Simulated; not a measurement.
Cartesian coordinates (Å):
SMILES: [OH][In]([OH])[SH]
```xyz
7

O      0.0759     1.7368     0.0172
In     0.1997    -0.2400     0.0457
O      2.0167    -0.9002     0.4245
S     -1.5839    -1.7450    -0.3233
H     -0.8057     2.0688    -0.1668
H      2.6309    -0.1720     0.5520
H     -2.4730    -0.7547    -0.5104
```
Charge 0, spin multiplicity 1.

Computed with frozen-core CCSD(T)/def2-TZVPP // PBE0-D3(BJ)/def2-TZVP.

The HF energy is -738.36344 Ha and the MP2 correlation energy is -0.95118 Ha.

Estimate the CCSD correlation energy, the (T) correction, the total energy and the T1 diagnostic.


```
Quantity                         Value
-----------------------  -------------
CCSD correlation energy    -0.96145 Ha
(T) correction             -0.03661 Ha
CCSD(T) total energy     -739.36149 Ha
T1 diagnostic                    0.016
```
